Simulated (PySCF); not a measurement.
TiOCl2, SMILES [O]=[Ti]([Cl])[Cl], multiplicity 1. Heavy atoms are numbered as in [Ti:1](=[O:2])([Cl:3])[Cl:4].

The structure is a stationary point at TPSSh-D3(BJ)/def2-SVP. The spin state was assumed, not searched.

The numbers are results of PBE/def2-TZVPD in PySCF, not measurements.

Mulliken values depend strongly on the basis, most of all with diffuse functions as here. ESP charges are fitted to the potential on shells at 1.4 to 2.0 van der Waals radii. Atomic charges (e), one atom of each kind:

```csv
atom,ESP fit,Mulliken,IAO,meta-Löwdin
Ti1,1.01,1.32,1.23,1.21
O2,-0.44,-0.58,-0.41,-0.40
Cl3,-0.29,-0.37,-0.41,-0.41
```
